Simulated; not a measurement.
Spin states of [boroxine]+, started from a rough parent molecule geometry. Each multiplicity (2, 4) was relaxed separately from this start (or a copy with other small noise):

```xyz
9

B     -0.6562     1.1621     0.2629
O     -1.3229     0.0188     0.1978
B     -0.7252    -1.1353    -0.0206
O      0.6353    -1.1859    -0.2662
B      1.3325    -0.0166    -0.2559
O      0.7061     1.1437    -0.0012
H     -1.1458     2.2077     0.4782
H     -1.3209    -2.1719     0.0182
H      2.4972    -0.0226    -0.4133
```

Charge 1. Energies are electronic, without zero-point terms. Only these multiplicities were tried. The multiplicity alone is fixed; the spatial state is the one that the search reached.

Results with PBE0/def2-TZVP (unrestricted):

```json
[
 {"state": "doublet", "ΔE (kcal/mol)": "0.0", "<S²>": "0.76", "point group": "C2v", "bonding": "same bonds", "Hessian": "minimum"},
 {"state": "quartet", "ΔE (kcal/mol)": "114.5", "<S²>": "3.76", "point group": "Cs", "bonding": "separated B3H2O3 + H (closest contact O···H 3.5 Å, total charge +1)", "Hessian": "not converged to a minimum (a soft mode at 36i cm⁻¹ is left)"}
]
```

- doublet: Distances (Å): B1–O2 1.385, B1–O6 1.385, B1–H7 1.175, O2–B3 1.369, B3–O4 1.367, B3–H8 1.201, O4–B5 1.367, B5–O6 1.369 (the first ones only); angles (°): O2–B1–O6 102.8, O2–B1–H7 128.6, O6–B1–H7 128.6, B1–O2–B3 132.1, O2–B3–O4 118.0, O2–B3–H8 119.0, O4–B3–H8 123.1, B3–O4–B5 117.1 (the first ones only).
- quartet: Bond lengths (Å): B1–O2 1.375, B1–O6 1.366, B1–H7 1.200, O2–B3 1.377, B3–O4 1.377, O4–B5 1.374, B5–O6 1.366, B5–H9 1.200; angles (°): O2–B1–O6 117.4, O2–B1–H7 119.1, O6–B1–H7 123.5, B1–O2–B3 131.8, O2–B3–O4 103.7, B3–O4–B5 131.8, O4–B5–O6 117.4, O4–B5–H9 119.1 (the first ones only); closest contact between the pieces: O6···H8 3.45.

quartet: Which piece holds the charge and spin is not read from the run.
quartet: Distances between the pieces and their soft modes are only loosely converged.
